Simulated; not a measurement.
Consider the ligand exchange at the Si–C bond: `C[SiH2][SiH](C)F` + H–F → `C[SiH](F)[SiH2]F` + CH₄.

Calculated with an electronic-structure code (gas phase, PBE0-D4/def2-TZVP geometries, no zero-point term in ΔE). CCSD(T)/CBS is the MP2 limit (def2-TZVPP, def2-QZVPP) plus CCSD(T) − MP2 in def2-TZVPP, frozen cores. This one scheme is used for every species. DFT in def2-TZVPP. One conformer a species, not always the lowest.

`C[SiH2][SiH](C)F`:

```xyz
14

C     1.965    1.584    0.441
Si    1.158   -0.100    0.261
Si   -1.140    0.067   -0.177
C    -1.956   -1.579   -0.479
F    -1.339    0.987   -1.489
H     1.836    2.169   -0.472
H     1.517    2.142    1.266
H     3.035    1.485    0.636
H     1.324   -0.893    1.516
H     1.809   -0.874   -0.836
H    -1.834    0.775    0.938
H    -3.016   -1.450   -0.711
H    -1.482   -2.109   -1.308
H    -1.876   -2.204    0.414
```

H–F:

Cartesian coordinates in Å:
```
F 0.422 -0.158 0.092
H -0.422 0.158 -0.092
```

`C[SiH](F)[SiH2]F`:

```xyz
11

C     0.929   -0.061   -1.463
Si   -0.363    0.692   -0.361
F    -1.793    0.642   -1.100
Si   -0.596   -0.489    1.664
F     0.842   -0.508    2.388
H     0.692   -1.101   -1.698
H     1.015    0.495   -2.399
H     1.900   -0.038   -0.961
H    -0.055    2.125   -0.101
H    -1.566    0.145    2.595
H    -1.004   -1.901    1.435
```

CH₄:

Cartesian coordinates in Å:
```
C 0.000 0.000 0.000
H 1.035 -0.170 0.294
H -0.201 1.071 -0.018
H -0.665 -0.483 0.716
H -0.169 -0.418 -0.992
```

```json
{"level": "r2SCANh-D4", "ΔE (kcal/mol)": "-30.7"}
{"level": "CAM-B3LYP-D4", "ΔE (kcal/mol)": "-32.6"}
{"level": "ωB97X-V", "ΔE (kcal/mol)": "-31.0"}
{"level": "LC-ωPBE", "ΔE (kcal/mol)": "-30.0"}
{"level": "MP2/def2-SVP", "ΔE (kcal/mol)": "-29.5"}
{"level": "SCS-MP2/def2-TZVPP", "ΔE (kcal/mol)": "-31.4"}
{"level": "HF/def2-QZVPP", "ΔE (kcal/mol)": "-36.7"}
{"level": "CCSD/CBS(def2)", "ΔE (kcal/mol)": "-30.5"}
```

(1) What does CCSD(T)/CBS give? (Best estimate.)

Largest T1 diagnostic among the species: 0.012.

Answers

(1) Computed: -29.7 kcal/mol. The listed levels differ from it by -1.0, -2.9, -1.3, -0.3, 0.2, -1.7, -7.0, -0.8 kcal/mol.

Leaving LDA and LC-ωPBE aside and taking each functional with its dispersion term where it has one, the values, not all of them listed here, spread over 5.7 kcal/mol, from BHLYP-D4 to revPBE-D4. LDA lies +1.7 kcal/mol from PBE without D4. In def2-TZVPP, CCSD(T) changes the Hartree–Fock value by +6.6 kcal/mol (the triples alone add +0.8 kcal/mol) and MP2 changes it by +6.6 kcal/mol. The D4 term adds +1.7 kcal/mol with B3LYP and +0.9 kcal/mol with PBE0; it sums over pairs of atoms, weighted by their polarisabilities, and B3LYP, whose exchange is more repulsive, gets the larger term.

B3LYP here is the variant with VWN-RPA as its local correlation; programs differ in this.

CCSD(T)/CBS has its own doubt, a few kJ/mol and more with outer-core shells, so smaller differences from it don't rank the levels.

Wall times of runs on species here (2 to 14 atoms): revPBE-D4/def2-TZVPP single point (4 runs), 0.15 to 1.9 s each; BHLYP-D4/def2-TZVPP single point (4 runs), 0.2 to 3.2 s each; CCSD(T)/def2-SVP single point (4 runs), 0.15 to 4.8 s each; r2SCANh-D4/def2-TZVPP single point (4 runs), 0.45 to 5.5 s each; PBE0-D4/def2-TZVP relaxation (4 runs), 0.76 to 21 s each; CCSD(T)/def2-TZVPP single point (4 runs), 0.25 s to 4.3 min each. They ran on 2 to 4 threads of AMD EPYC 9R45 or Arm Neoverse V1 (where recorded). Some hosts were shared with other jobs. The program was a development build.
